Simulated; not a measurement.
Input:

Input:
```yaml
crystal:
  periodic: [false, false, false]
  atoms:
    - {symbol: Ge, position_ang: [-0.00564895, 0.00110658, 0.44929983]}
    - {symbol: F, position_ang: [0.70485134, 1.19282022, -0.79296222]}
    - {symbol: F, position_ang: [-0.68476618, -1.19675475, -0.80454829]}
basis:
  gaussian:
    orbitals: def2-TZVPD
hamiltonian:
  xc: {name: BHLYP}
total_charge: -1
magnetization: {spin_polarized: true, initial_magnetization: 1}
output: {forces: true}
```

Problem. What final total energy does it print?

Solution. -2276.79624 Eh (BHLYP/def2-TZVPD). The basis has 134 functions.
